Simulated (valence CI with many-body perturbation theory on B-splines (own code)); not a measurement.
# Level structure of Cf LXVII

Calculated by relativistic CI+MBPT: four valence electrons over a frozen Dirac-Fock core [Ar] 3d10, radial functions for each j: 11 s, 11 p, 10 d, 8 f, 5 g, 2 h, with the one-electron correlation potential Σ1 (screened to all orders), the two-electron term Σ2, the three-electron term Σ3, Breit, model QED; selected single and double excitations, second order for the rest, scaled by the run's own slope (own B-spline code, finite nucleus).

The last digits are not significant, and no measured levels were compared; by estimate large intervals hold to a few tenths of a per cent, small ones and those within an open d or f shell to about a per cent. Among the levels kept, up to 570 cm⁻¹ of a level comes from second order outside the variational space, and about a tenth of that is noise between levels of different J, which matters for small intervals.

Levels 91 to 135 of 173, with energies above the lowest level, (4s^2 4p1/2^2) J=0. "Leading %" is the weight of the configuration and term that name the level; weights of strongly mixed levels are sums over their largest components and can fall short, so below about 35 % the name and the second component can differ from the true leading terms, or belong to a minority configuration. In the jj column 3d3/2^4 stands for four electrons in 3d with j = 3/2. Lifetimes count E1, E2, E3, M1 and M2 decay at the calculated energies, and are blank where another channel may lead or the interval is too uncertain; long ones can be off by a factor of two.

```csv
No.,Configuration,Term,J,E (Ry),Leading %,g,Lifetime,Leading jj
91,4s.4p.4d2,5G°,3,112.13,25,0.983,280 fs,4s 4p1/2 4d3/2^2 (96 %)
92,4s.4p.4d2,3P°,0,113.18,48,,96.2 fs,4s 4p1/2 4d3/2^2 (93 %)
93,4s.4p.4d2,3D°,1,113.79,27,0.942,85.1 fs,4s 4p1/2 4d3/2^2 (98 %)
94,4s.4p.4d2,3D°,1,113.89,29,0.926,72.5 fs,4s 4p1/2 4d3/2^2 (95 %)
95,4p3.4d,3F°,4,114.11,48,1.237,294 fs,4p1/2^2 4p3/2 4d5/2 (93 %)
96,4s.4p.4d2,3D°,2,114.20,27,1.145,58.6 fs,4s 4p1/2 4d3/2^2 (90 %)
97,4p3.4d,3D°,2,114.67,31,1.214,192 fs,4p1/2^2 4p3/2 4d5/2 (88 %)
98,4s2.4d2,3F,4,115.05,64,1.168,365 fs,4s^2 4d5/2^2 (88 %)
99,4s2.4d2,1D,2,115.22,46,1.184,402 fs,4s^2 4d5/2^2 (94 %)
100,4p3.4d,3D°,3,115.62,40,1.200,215 fs,4p1/2^2 4p3/2 4d5/2 (89 %)
101,4p3.4d,3D°,1,116.08,30,1.069,233 fs,4p1/2^2 4p3/2 4d5/2 (90 %)
102,4s2.4d2,1S,0,116.12,64,,403 fs,4s^2 4d5/2^2 (97 %)
103,4s.4p.4d2,5G°,3,117.83,27,1.095,729 fs,4s 4p1/2 4d3/2 4d5/2 (83 %)
104,4s.4p.4d2,5G°,4,118.00,25,1.069,1.41 ps,4s 4p1/2 4d3/2 4d5/2 (79 %)
105,4s.4p.4d2,5D°,2,118.06,25,1.195,708 fs,4s 4p1/2 4d3/2 4d5/2 (89 %)
106,4s.4p.4d2,5P°,1,118.28,36,1.791,706 fs,4s 4p1/2 4d3/2 4d5/2 (97 %)
107,4s.4p.4d2,3H°,5,118.74,24,1.101,3.38 ps,4s 4p1/2 4d3/2 4d5/2 (74 %)
108,4s.4p.4d2,3H°,4,119.08,30,0.971,733 fs,4s 4p1/2 4d3/2 4d5/2 (84 %)
109,4s.4p.4d2,3G°,3,119.33,31,1.018,572 fs,4s 4p1/2 4d3/2 4d5/2 (81 %)
110,4s.4p2.4f,5G°,2,119.38,21,0.956,814 fs,4s 4p1/2 4p3/2 4f5/2 (61 %)
111,4s.4p2.4f,5G°,3,119.47,30,1.028,560 fs,4s 4p1/2 4p3/2 4f5/2 (73 %)
112,4s.4p2.4f,5F°,1,119.57,62,0.364,884 fs,4s 4p1/2 4p3/2 4f5/2 (86 %)
113,4s.4p2.4f,5G°,4,119.81,22,1.170,215 fs,4s 4p1/2 4p3/2 4f5/2 (55 %)
114,4s.4p2.4f,5F°,2,119.82,13,0.956,610 fs,4s 4p1/2 4d3/2 4d5/2 (62 %)
115,4s.4p.4d2,3D°,1,119.98,32,0.834,555 fs,4s 4p1/2 4d3/2 4d5/2 (78 %)
116,4s.4p2.4f,3F°,3,120.04,12,1.149,150 fs,4s 4p1/2 4d3/2 4d5/2 (58 %)
117,4s.4p2.4f,3G°,4,120.09,31,1.100,337 fs,4s 4p1/2 4p3/2 4f5/2 (77 %)
118,4s.4p.4d2,3P°,0,120.15,49,,577 fs,4s 4p1/2 4d3/2 4d5/2 (95 %)
119,4s.4p2.4f,3F°,2,120.40,13,1.176,129 fs,4s 4p1/2 4d3/2 4d5/2 (65 %)
120,4s.4p.4d2,3G°,3,120.82,13,1.062,94.7 fs,4s 4p1/2 4d3/2 4d5/2 (68 %)
121,4s.4p2.4f,3F°,2,120.97,12,1.323,118 fs,4s 4p1/2 4d3/2 4d5/2 (58 %)
122,4s.4p2.4f,5G°,5,121.05,36,1.148,628 fs,4s 4p1/2 4p3/2 4f5/2 (57 %)
123,4s.4p2.4f,3F°,3,121.06,18,1.138,167 fs,4s 4p1/2 4p3/2 4f5/2 (60 %)
124,4s.4p2.4f,5D°,1,121.12,29,1.102,481 fs,4s 4p1/2 4p3/2 4f5/2 (87 %)
125,4s.4p2.4f,5D°,4,121.14,30,1.230,211 fs,4s 4p1/2 4p3/2 4f7/2 (49 %)
126,4s.4p2.4f,3P°,0,121.24,61,,902 fs,4s 4p1/2 4p3/2 4f5/2 (98 %)
127,4s.4p2.4f,3D°,2,121.38,19,1.095,124 fs,4s 4p1/2 4d3/2 4d5/2 (51 %)
128,4s.4p2.4f,3G°,3,121.45,51,0.952,209 fs,4s 4p1/2 4p3/2 4f5/2 (66 %)
129,4s.4p2.4f,5F°,5,121.46,50,1.291,1.30 ps,4s 4p1/2 4p3/2 4f7/2 (89 %)
130,4s.4p.4d2,1P°,1,121.75,14,1.137,81.4 fs,4s 4p1/2 4d3/2 4d5/2 (78 %)
131,4s.4p2.4f,3D°,3,121.82,44,1.155,373 fs,4s 4p1/2 4p3/2 4f7/2 (70 %)
132,4s.4p2.4f,1D°,2,121.94,25,0.865,136 fs,4s 4p1/2 4p3/2 4f5/2 (75 %)
133,4s.4p2.4f,3H°,4,121.95,20,1.113,292 fs,4s 4p1/2 4p3/2 4f5/2 (39 %)
134,4s.4p2.4f,3G°,4,122.15,14,1.083,227 fs,4s 4p1/2 4p3/2 4f5/2 (46 %)
135,4s.4p2.4f,3F°,2,122.17,50,0.871,162 fs,4s 4p1/2 4p3/2 4f5/2 (72 %)
```

Where two levels of one J and parity lie close, their mixing, g and order are uncertain.

The calculation behind this took 4.4 min of wall time on one thread of Arm Neoverse N1. The host was shared, so the time is rough.
